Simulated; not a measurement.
A set of 12 reactions (ligand exchange), with CCSD(T)/CBS values in kJ/mol:

| reaction | ΔE |
| --- | --- |
| `CO[CH2][AlH][SiH3]` + `[AlH2][SH]` → `[AlH2][S][AlH][SiH3]` + `COC` | -157.0 |
| `C[SiH](Cl)[SbH2]` + `C=N` → `C=N[SiH](C)Cl` + `[SbH3]` | -17.6 |
| `F[SiH](F)[Si](F)(F)F` + `[SiH3]S` → `F[SiH](F)S[SiH3]` + `F[SiH](F)F` | -106.7 |
| `CO[Si@@H](O)[Si@@H](O)Cl` + HCl → `O[Si@@H](Cl)[Si@@H](O)Cl` + CH₃OH | -2.8 |
| `NC([SiH3])S[SiH3]` + `O[Si](Cl)(Cl)Cl` → `[SiH3]O[Si](Cl)(Cl)Cl` + `NC([SiH3])S` | -47.1 |
| `C=C[SiH2][SiH2]Cl` + `C[NH][GeH2][Cl]` → `C[N]([SiH2]Cl)[GeH2][Cl]` + `C=C[SiH3]` | -71.1 |
| `SB(Cl)Cl` + H–F → `FB(Cl)Cl` + H₂S | -57.9 |
| `CO[SiH2]B(O)F` + HCl → `CO[SiH2]Cl` + `OBF` | -133.4 |
| `C[N](C)[Zr]([F])([F])[F]` + `C[SeH]` → `C[Se][Zr]([F])([F])[N](C)C` + H–F | 69.0 |
| `[CH3][GeH2][CH2][AlH2]` + `[NH2][AlH2]` → `[AlH2][NH][AlH2]` + `[CH3][GeH2][CH3]` | -90.4 |
| `O[SiH]([SiH3])O[SiH3]` + CH₃OH → `CO[SiH](O)[SiH3]` + `O[SiH3]` | 14.2 |
| `F/C=C(\Cl)BS` + H₂S → `SBS` + `F/C=C/Cl` | -29.8 |

Isolated molecules relaxed with PBE0-D4/def2-TZVP; ΔE leaves out vibrations. CBS: MP2 limit from def2 TZ/QZ plus the TZ coupled-cluster correction, frozen cores. This one scheme is used for every species. Double bonds are as drawn, so ΔE can hold a change between cis and trans. Functionals use def2-TZVPP. Elements past krypton have def2 core potentials. For Ge, Sb, Se, Zr outer-core shells are correlated without core-valence functions, which leaves a few kJ/mol of doubt a bond. Scalar relativity is left out up to krypton. Each species was taken in one conformer, which may not be the lowest. Close contacts that the SMILES don't draw, and that count in the energies: H···Al 2.01 Å in `[AlH2][S][AlH][SiH3]`.

Q: Give the mean, mean absolute and largest difference (level minus CCSD(T)/CBS, kJ/mol) for: r2SCAN-D4, PBE0-D4, ωB97M-V, B2PLYP, PBE, r2SCAN, HF/def2-TZVPP, SCS-MP2/def2-TZVPP, CCSD/def2-TZVPP, HF/def2-QZVPP, SCS-MP2/def2-QZVPP, HF/CBS(def2), MP2/CBS(def2), CCSD/CBS(def2). (Best estimate.)

A: Computed: 
```csv
level,mean,mean absolute,largest
r2SCAN-D4,1.5,5.5,14.5
PBE0-D4,4.2,6.3,16.0
ωB97M-V,-0.4,4.4,18.1
B2PLYP,-0.6,6.1,17.6
PBE,7.7,11.5,26.3
r2SCAN,1.5,6.1,18.1
HF/def2-TZVPP,-6.5,15.3,-33.3
SCS-MP2/def2-TZVPP,-3.4,5.3,-9.8
CCSD/def2-TZVPP,-1.0,5.3,-11.7
HF/def2-QZVPP,-6.7,16.1,34.9
SCS-MP2/def2-QZVPP,-3.2,4.4,-8.8
HF/CBS(def2),-6.7,16.2,35.1
MP2/CBS(def2),-3.1,5.6,-11.2
CCSD/CBS(def2),-0.4,2.6,6.9
```

The largest T1 diagnostic in the set is 0.016, for `C[N](C)[Zr]([F])([F])[F]` (customary mark 0.02).

CCSD(T)/CBS is a level of theory with its own doubt, and the functionals carry their triple-zeta basis error, so these figures describe this set and don't rank the functionals.

Wall times of runs on species here (2 to 17 atoms): PBE0-D4/def2-TZVPP single point (44 runs), 0.15 to 10 s each on 2 to 4 threads, plus one NVIDIA H100 GPU for 7 of the runs; wB97M-V/def2-TZVPP single point (44 runs), 0.55 to 29 s each on 2 to 4 threads, plus one NVIDIA H100 GPU for 7 of the runs; CCSD(T)/def2-TZVPP single point (44 runs), 0.25 s to 18 min each on 2 to 4 threads, plus one NVIDIA H100 GPU for 9 of the runs; PBE0-D4/def2-TZVP vibrational analysis (31 runs), 1.2 s to 4.4 min each on 2 to 4 threads, plus one NVIDIA H100 GPU for 2 of the runs. They ran on various AMD EPYC, Arm Neoverse and Intel Xeon processors (where recorded). Some hosts and some GPUs were shared with other jobs. The program was a development build.
